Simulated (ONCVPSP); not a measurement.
**Pseudopotential generation for gadolinium: ONCV, LDA (Perdew-Zunger), scalar-relativistic.**

ONCVPSP 4.0.1 input, shortened (lines: element, Z, core and valence counts, functional; n l f; lmax; l rc ep ncon nbas qcut; lloc lpopt rc5 dvloc0; l nproj debl; icmod fcfact rcfact), LDA (Perdew-Zunger), scalar-relativistic:

```
  Gd 64.00   10    4        3      upf
    1    0    2.00
    2    0    2.00
    2    1    6.00
    3    0    2.00
    3    1    6.00
    3    2   10.00
    4    0    2.00
    4    1    6.00
    4    2   10.00
    5    0    2.00
    4    3    7.00
    5    1    6.00
    5    2    1.50
    6    0    1.50
    3
    0    2.70    0.00    4    8    2.40
    1    2.20    0.00    5    8    5.10
    2    3.55    0.00    4    9    3.90
    3    1.20    0.00    4    9   13.30
    4    5    0.90    6.00
    0    2    0.90
    1    1    0.70
    2    1    2.10
    3    3    2.70
    0    0.00    0.00
```

All-electron outer shells of the reference configuration (LDA (Perdew-Zunger), scalar-relativistic, ld1.x):

```tsv
shell	level (eV)	outermost node (bohr)	outermost maximum (bohr)
5s	-49.09	0.65	1.20
5p	-26.63	0.70	1.35
4f	-8.13	–	0.56
6s	-4.04	1.61	3.37
5d	-2.26	0.79	2.00
```

(1) Does this generation succeed?

## Answers

(1) No. ONCVPSP 4.0.1 stopped with "optimize: ERROR ps0norm > uunorm, code will stop": the continuity conditions at rc already need more norm inside rc than the all-electron wave has, so norm conservation cannot be met. It happened in the s channel.

Time and hardware: the ONCVPSP run behind this lasted 0.58 s of wall time on one thread (processor not recorded).
